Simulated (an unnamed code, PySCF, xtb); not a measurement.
Pulling on the C2–H3 bond in CH4MgO (SMILES [CH3][Mg][OH]) (multiplicity 1 held, fragments rigid). Energies count from the point at 1.093 Å.
Geometry at that point (charge 0, multiplicity 1):
```json
[
 {"atom": "Mg", "x (Å)": "0.0124", "y (Å)": "-0.0817", "z (Å)": "0.0586"},
 {"atom": "C", "x (Å)": "-0.2428", "y (Å)": "1.5945", "z (Å)": "-1.1443"},
 {"atom": "H", "x (Å)": "-1.0267", "y (Å)": "2.2490", "z (Å)": "-0.7549"},
 {"atom": "H", "x (Å)": "-0.5240", "y (Å)": "1.3151", "z (Å)": "-2.1628"},
 {"atom": "H", "x (Å)": "0.6757", "y (Å)": "2.1836", "z (Å)": "-1.2072"},
 {"atom": "O", "x (Å)": "0.2295", "y (Å)": "-1.5076", "z (Å)": "1.0820"},
 {"atom": "H", "x (Å)": "0.3461", "y (Å)": "-2.2730", "z (Å)": "1.6312"}
]
```

```tsv
level	energy at R = 3.497 Å (kcal/mol)	cost
GFN2-xTB	127.61	-
R-HF/6-31G*	179.88	-
U-HF/6-31G*	86.11	-
R-PBE/def2-TZVPP	135.03	×1
U-PBE/def2-TZVPP	110.49	-
R-B3LYP/def2-TZVPP	142.95	×0.3
R-wB97X-V/def2-TZVPP	164.07	×0.7
U-wB97X-V/def2-TZVPP	112.60	-
R-MP2/6-31G*	148.00	-
R-MP2/def2-TZVPP	153.92	-
R-SCS-MP2/def2-TZVPP	147.19	-
R-CCSD/def2-TZVPP	123.91	-
FIC-NEVPT4(SD) on CASSCF(2,2)/def2-TZVPP	109.92	-
FIC-MRCISD+Q on CASSCF(2,2)/def2-TZVPP	110.13	-
```

The rows run from 86.11 (U-HF/6-31G*) to 179.88 kcal/mol (R-HF/6-31G*). R-CCSD ends too high at this distance (123.91 kcal/mol, against 109.92 and 110.13 from the two multireference levels), which is a failure of coupled cluster on a closed-shell reference and not the bond's true energy.

Restricted levels (R-, RO-) in cc, def2 and unpolarised 6-31G sets keep to the state of the molecule at rest. Unrestricted levels (U-) break spin symmetry where that is lower. Active spaces are followed from a long bond inwards. Curves can end on different states.

Correlated levels freeze the cores. Rows in 6-31G* carry no dispersion term and start afresh at each structure (6-31G* with six Cartesian d functions). MP2/6-31G* freezes PySCF's default core, which is smaller on s-block atoms.

Doubts at one or more of the structures used: a restricted determinant that unrestricted orbitals would lower (R-HF/6-31G*, R-PBE/def2-TZVPP, R-B3LYP/def2-TZVPP, R-wB97X-V/def2-TZVPP, R-MP2/6-31G*, R-MP2/def2-TZVPP, R-SCS-MP2/def2-TZVPP, R-CCSD/def2-TZVPP); a spin-contaminated determinant (U-HF/6-31G*, U-PBE/def2-TZVPP, U-wB97X-V/def2-TZVPP); other coupled-cluster roots lie near (R-CCSD/def2-TZVPP); T1 above 0.05 (R-CCSD/def2-TZVPP).

Codes used: the unnamed code with Gaussian orbitals; PySCF for 6-31G* rows; xtb for the GFN methods. Values without a source in brackets are computed. The GFN methods have no spin term and hold the electronic entropy of 300 K.

Costs are rough ratios of core time to R-PBE/def2-TZVPP (about 13 s over the structures, on one shared machine); a dash marks a level with no comparable run of its own.
